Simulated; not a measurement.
Consider the substitution at a C–C bond: `C/C=C/C#N` + HBr → `C/C=C/Br` + `C#N`.

Calculated with an electronic-structure code (gas phase, PBE0-D4/def2-TZVP geometries, no zero-point term in ΔE). CBS: MP2 limit from def2 TZ/QZ plus the TZ coupled-cluster correction, frozen cores. This one scheme is used for every species. Double bonds are as drawn, so ΔE can hold a change between cis and trans. Functionals use def2-TZVPP. B3LYP here is the variant with VWN-RPA as its local correlation; programs differ in this. For Br outer-core shells are correlated without core-valence functions, which leaves a few kJ/mol of doubt a bond. Scalar relativity is left out up to krypton.

| level | ΔE (kcal/mol) |
| --- | --- |
| r2SCAN-D4 | 15.4 |
| ωB97M-V | 13.5 |
| B3LYP | 15.0 |
| SCS-MP2/def2-TZVPP | 12.3 |

Task: What does CCSD(T)/CBS give? (An estimate is asked.)

Result: The calculation gave: +12.8 kcal/mol. The listed levels differ from it by 2.6, 0.7, 2.2, -0.5 kcal/mol.

Largest T1 diagnostic among the species: 0.014.

In def2-TZVPP, CCSD(T) changes the Hartree–Fock value by −2.4 kcal/mol (the triples alone add −0.2 kcal/mol) and MP2 changes it by −2.7 kcal/mol.

CCSD(T)/CBS has its own doubt, a few kJ/mol and more with outer-core shells, so smaller differences from it don't rank the levels.

Wall-clock times of runs on species here (2 to 10 atoms): PBE0-D4/def2-TZVPP single point (4 runs), 0.3 to 2.7 s each on 2 to 4 threads; PBE0-D4/def2-TZVP relaxation (4 runs), 1.3 to 29 s each on 2 to 4 threads, plus one NVIDIA H100 GPU for one of the runs. They ran on AMD EPYC 7R13 or Intel Xeon Platinum 8488C (where recorded). Some hosts and some GPUs were shared with other jobs. The program was a development build.
